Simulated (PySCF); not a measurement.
Species: C11H12.
Atom-mapped SMILES: `[CH2:1]=[CH:2][C:3]#[C:4]/[CH:5]=[CH:6]/[C:7]#[C:8][CH:9]([CH3:10])[CH3:11]` (hydrogens: H12, H13 on C1; H14 on C2; H15 on C5; H16 on C6; H17 on C9; H18, H19, H20 on C10; H21, H22, H23 on C11)

The same species was optimised twice, with GFN2-xTB and with PBE0-D3(BJ)/def2-SVP (PySCF), and the same property calculations (PySCF, gas phase) were run on both structures.

```
    coordinate  GFN2-xTB  PBE0-D3(BJ)/def2-SVP  change
     C2–C3 (Å)     1.404                 1.417  +0.013
     C7≡C8 (Å)     1.205                 1.218  +0.013
     C4–C5 (Å)     1.398                 1.410  +0.012
     C1=C2 (Å)     1.331                 1.344  +0.013
     C6–C7 (Å)     1.402                 1.414  +0.012
     C5=C6 (Å)     1.346                 1.357  +0.011
     C3≡C4 (Å)     1.211                 1.222  +0.011
     C8–C9 (Å)     1.451                 1.461  +0.010
    C9–C11 (Å)     1.531                 1.531   0.000
    C9–C10 (Å)     1.532                 1.532   0.000
  C5–C6–C7 (°)     122.6                 124.1    +1.5
  C1–C2–C3 (°)     123.4                 124.8    +1.4
 C8–C9–C11 (°)     109.9                 111.2    +1.3
 C8–C9–C10 (°)     109.9                 111.0    +1.1
  C6–C7–C8 (°)     179.4                 178.4    -1.0
  C4–C5–C6 (°)     123.0                 123.8    +0.8
C10–C9–C11 (°)     111.1                 111.8    +0.7
  C7–C8–C9 (°)     178.4                 178.9    +0.5
```

Rotational constants: A = 4926, B = 265.9, C = 256.4 MHz (GFN2-xTB) against A = 5079, B = 256.4, C = 247.5 MHz (PBE0-D3(BJ)/def2-SVP). Point groups within 0.08 Å: C1 and C1. Atoms that the bonding makes alike are paired by their places after alignment.

On the GFN2-xTB structure: HOMO (eV) -6.12 [PBE0/pcSseg-1]; LUMO (eV) -1.82 [PBE0/pcSseg-1]; dipole (D) 0.88 [PBE0/pcSseg-1]; GIAO shielding of C1 (ppm) 51.0 [PBE0/pcSseg-1]; GIAO shielding of C2 (ppm) 61.7 [PBE0/pcSseg-1]; GIAO shielding of C3 (ppm) 81.3 [PBE0/pcSseg-1]; GIAO shielding of C4 (ppm) 86.1 [PBE0/pcSseg-1]; GIAO shielding of C5 (ppm) 58.2 [PBE0/pcSseg-1]; GIAO shielding of C6 (ppm) 55.6 [PBE0/pcSseg-1]; GIAO shielding of C7 (ppm) 99.5 [PBE0/pcSseg-1]; GIAO shielding of C8 (ppm) 70.9 [PBE0/pcSseg-1].

**Question.** What do these properties become on the PBE0-D3(BJ)/def2-SVP structure?

**Answer.** 
| property | level | on GFN2-xTB | on PBE0-D3(BJ)/def2-SVP | change |
| --- | --- | --- | --- | --- |
| HOMO (eV) | PBE0/pcSseg-1 | -6.12 | -6.14 | -0.02 |
| LUMO (eV) | PBE0/pcSseg-1 | -1.82 | -1.89 | -0.07 |
| dipole (D) | PBE0/pcSseg-1 | 0.88 | 0.93 | +0.05 |
| energy, GFN2-xTB geometry as zero (kcal/mol) | PBE0/pcSseg-1 | 0.0 | -0.7 | -0.7 |
| GIAO shielding of C1 (ppm) | PBE0/pcSseg-1 | 51.0 | 47.8 | -3.2 |
| GIAO shielding of C2 (ppm) | PBE0/pcSseg-1 | 61.7 | 58.6 | -3.1 |
| GIAO shielding of C3 (ppm) | PBE0/pcSseg-1 | 81.3 | 80.3 | -1.0 |
| GIAO shielding of C4 (ppm) | PBE0/pcSseg-1 | 86.1 | 84.8 | -1.3 |
| GIAO shielding of C5 (ppm) | PBE0/pcSseg-1 | 58.2 | 55.9 | -2.3 |
| GIAO shielding of C6 (ppm) | PBE0/pcSseg-1 | 55.6 | 52.4 | -3.2 |
| GIAO shielding of C7 (ppm) | PBE0/pcSseg-1 | 99.5 | 99.0 | -0.5 |
| GIAO shielding of C8 (ppm) | PBE0/pcSseg-1 | 70.9 | 68.9 | -2.0 |

The heavy atoms differ by 0.098 Å rms after alignment (one structure mirrored). Among bonds between heavy atoms C1=C2, C2–C3, C4–C5, C6–C7 and C7≡C8 change most and about equally (+0.012 to +0.013 Å). Changes are differences of the printed values. Neither structure is proved a minimum here.

Wall-clock times with 23 atoms in the input: PBE0/pcSseg-1 NMR shielding (2 runs), 55 s to 1.8 min each on 1 to 2 threads; PBE0-D3(BJ)/def2-SVP geometry optimisation, 4.7 min on 2 threads. They ran on Intel Xeon at 2.5 GHz (where recorded). This isn't a like-for-like benchmark. Some hosts were shared, so the times are rough.
